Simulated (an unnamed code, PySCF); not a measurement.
Gas-phase reaction R1 → 5 P1, each structure at its B3LYP-D3(BJ)/def2-TZVP stationary point, reached from a drawn start (curvature not checked).
P1, H2O (SMILES O) (charge 0, multiplicity 1):
```xyz
3

O      0.000     0.000     0.390
H      0.000     0.765    -0.195
H      0.000    -0.765    -0.195
```
R1, H10O5 (SMILES O.O.O.O.O) (charge 0, multiplicity 1):
```xyz
15

O      2.2851    -0.0389    -0.0222
H      1.7397     0.7848    -0.0713
H      2.9741     0.1357     0.6252
O      0.7316     2.1659    -0.1103
H     -0.2201     1.9124    -0.0185
H      0.7852     2.7010    -0.9079
O     -1.8402     1.3732     0.0456
H     -1.8916     0.3922    -0.0703
H     -2.3552     1.5778     0.8316
O     -1.8716    -1.3093    -0.2144
H     -0.9584    -1.6668    -0.0876
H     -2.1891    -1.6786    -1.0439
O      0.6558    -2.2009     0.0928
H      1.2982    -1.4509     0.0606
H      0.8564    -2.6976     0.8913
```

P less R. No zero-point or thermal terms. One arrangement of each flexible species, with no search for the lowest. No counterpoise correction.

Run with the unnamed code (Gaussian orbitals); PySCF for the D3/D4 terms. All values are computed, each at the level named.

### Question
Give the reaction energy at the level CAM-B3LYP-D3(BJ)/def2-TZVPPD.

### Answer
171 kJ/mol

### Question
Predict the reaction energy from wB97X-V/def2-TZVPPD.

### Answer
153 kJ/mol

### Question
Give the reaction energy at the level revPBE-D3(BJ)/def2-TZVPPD.

### Answer
142 kJ/mol

The unnamed code is an electronic-structure program.
